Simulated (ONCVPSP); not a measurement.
Before and after: ONCV potential for neptunium

neptunium, optimised norm-conserving Vanderbilt (ONCV), made with ONCVPSP 4.0.1 (LDA (Perdew-Zunger), non-relativistic). Core [Xe] 4f14 5d10, reference 5f4 6s2 6p6 6d2 7s1. Waves: 6s+7s: rc 3.10 bohr, ncon 3, nbas 6, qcut 4.6 1/bohr, 2 projectors; 6p: rc 3.20 bohr, ncon 4, nbas 7, qcut 5.2 1/bohr, 2 projectors, debl 3.3 Ha; 6d: rc 3.65 bohr, ncon 4, nbas 9, qcut 4.3 1/bohr, 2 projectors, debl 2.7 Ha; 5f: rc 1.10 bohr, ncon 4, nbas 7, qcut 9.6 1/bohr, 2 projectors, debl 0.4 Ha. Local part: polynomial inside 1.00 bohr (lpopt 5, dvloc0 0 Ha). Core correction: none.

All-electron outer shells of the reference configuration (LDA (Perdew-Zunger), non-relativistic, ld1.x):

| shell | level (eV) | outermost node (bohr) | outermost maximum (bohr) |
| --- | --- | --- | --- |
| 5d | -108.78 | 0.42 | 0.78 |
| 6s | -35.23 | 0.87 | 1.52 |
| 6p | -21.21 | 0.91 | 1.66 |
| 5f | -9.41 | 0.42 | 0.97 |
| 7s | -2.99 | 1.99 | 4.08 |
| 6d | -2.70 | 1.04 | 2.29 |

Change: d: rc 3.18.

Cutoffs: the cutoffs (Ha) at which the residual kinetic energy of the hardest occupied pseudo-wave falls to 1 and 0.1 mHa per electron; they do not see the model core or the augmentation charge, which bear on the density cutoff. Errors are all-electron minus pseudo energies relative to the spin-unpolarised reference configuration.

Question: What does the change do?

Answer: The potential gets neither clearly harder nor softer (145 Ha and 170 Ha → 145 Ha and 170 Ha); both files keep a bound ghost (p, s); of the 4 tests that both files solve, the error grows in 3 and shrinks in 1 by more than 15 % and 0.3 meV (median size 2.9 → 3.3 meV).

| quantity | base | changed |
| --- | --- | --- |
| cutoff, loose | 145 Ha | 145 Ha |
| cutoff, tight | 170 Ha | 170 Ha |
| loose cutoff by channel | s 5.6 Ha, p 4.6 Ha, d 5.1 Ha, f 145 Ha | s 5.6 Ha, p 4.6 Ha, d 5.2 Ha, f 145 Ha |
| bound ghosts | s, p | s, p |
| GHOST(+) flags under 300 eV | d at 16.3 eV, s at 27.0 eV, f at 117.1 eV | d at 11.0 eV, s at 27.0 eV, f at 117.1 eV |
| error for 5f4 6s2 6p6 6d1 7s2, meV [ΔE -0.00 eV] | -4.1 | -4.8 |
| error for 5f4 6s2 6p6 6d1 7s1, meV [ΔE 5.85 eV] | -1.4 | -1.9 |
| error for 5f4 6s2 6p6 6d1 7s0, meV [ΔE 16.47 eV] | +1.7 | +1.3 |
| error for 5f4 6s2 6p6 6d0 7s2, meV [ΔE 7.25 eV] | -14 | -19 |
| s: phases at 3.15 bohr within 0.05 rad from the reference energy up to (Ha; the scan ends near 5) | 0.9 | 0.9 |
| p: phases at 3.24 bohr within 0.05 rad from the reference energy up to (Ha; the scan ends near 5) | 3.2 | 3.2 |
| f: phases at 1.12 bohr within 0.05 rad from the reference energy up to (Ha; the scan ends near 5) | 3.9 | 3.9 |

 A true bound ghost makes a file unfit for plane-wave use even where its test errors are small: the radial tests pick states by their node count and pass the ghost by.

The phases are scanned on a grid, which can step over a narrow ghost, so a range of agreement may be shorter than given.

Cost: two timed runs behind this took 7.1 s of wall time each, on one thread (processor not recorded).
